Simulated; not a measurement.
Isomers of CH6GeOSi, relaxed with PBE0-D4/def2-TZVP; electronic energies, one conformer each and not always the lowest. Functionals use def2-TZVPP; CBS adds triple-zeta CCSD(T) − MP2 to the MP2 limit of def2-TZVPP and def2-QZVPP.

Outer-core shells of Ge are correlated without core-valence functions. Scalar relativity is left out up to krypton. Spin–orbit coupling is left out.

Problem. Order them by energy at frozen-core CCSD(T)/CBS, lowest first. (An estimate is asked.)
A. `O=[CH][GeH2][SiH3]`
B. `[CH2]1[SiH2][O][GeH2]1`
C. `[CH3][GeH]1[O][SiH2]1`
D. `[SiH3][CH]1[O][GeH2]1`
E. `[CH3][Ge][O][SiH3]`
F. `[OH][GeH]1[CH2][SiH2]1`
G. `O[CH]1[SiH2][GeH2]1`
H. `O[SiH]1[CH2][GeH2]1`

Solution. B (0.0 kJ/mol), E (12.8 kJ/mol), C (87.4 kJ/mol), H (114.3 kJ/mol), F (186.9 kJ/mol), A (242.7 kJ/mol), D (286.9 kJ/mol), G (318.4 kJ/mol).

Problem. How do B3LYP-D4, ωB97M-V, HF/CBS(def2), B3LYP place them (kJ/mol, against `[CH2]1[SiH2][O][GeH2]1`)? (Estimate.)

Solution. The program gave:
```json
{"isomer": "`[CH3][Ge][O][SiH3]`", "B3LYP-D4": "-11.9", "ωB97M-V": "8.2", "HF/CBS(def2)": "-5.4", "B3LYP": "-14.8"}
{"isomer": "`[SiH3][CH]1[O][GeH2]1`", "B3LYP-D4": "278.5", "ωB97M-V": "291.5", "HF/CBS(def2)": "316.0", "B3LYP": "276.4"}
{"isomer": "`O[CH]1[SiH2][GeH2]1`", "B3LYP-D4": "307.3", "ωB97M-V": "318.6", "HF/CBS(def2)": "353.7", "B3LYP": "305.3"}
{"isomer": "`O[SiH]1[CH2][GeH2]1`", "B3LYP-D4": "109.9", "ωB97M-V": "116.1", "HF/CBS(def2)": "141.3", "B3LYP": "107.6"}
{"isomer": "`O=[CH][GeH2][SiH3]`", "B3LYP-D4": "213.8", "ωB97M-V": "239.0", "HF/CBS(def2)": "230.8", "B3LYP": "208.9"}
{"isomer": "`[OH][GeH]1[CH2][SiH2]1`", "B3LYP-D4": "182.5", "ωB97M-V": "189.9", "HF/CBS(def2)": "215.3", "B3LYP": "179.9"}
{"isomer": "`[CH3][GeH]1[O][SiH2]1`", "B3LYP-D4": "78.9", "ωB97M-V": "90.9", "HF/CBS(def2)": "110.2", "B3LYP": "75.1"}
```

B3LYP here is the variant with VWN-RPA as its local correlation; programs differ in this.

Wall times of runs on species here (10 atoms): PBE0-D4/def2-TZVPP single point (8 runs), 2.3 to 6.5 s each; B97M-V/def2-TZVPP single point (4 runs), 4.8 to 12 s each; PBE0-D4/def2-TZVP relaxation (8 runs), 22 to 70 s each; PBE0-D4/def2-TZVP vibrational analysis (4 runs), 94 s to 7.9 min each. They ran on 2 to 4 threads of various AMD EPYC, Arm Neoverse and Intel Xeon processors (where recorded). Some hosts were shared with other jobs. The program was a development build.
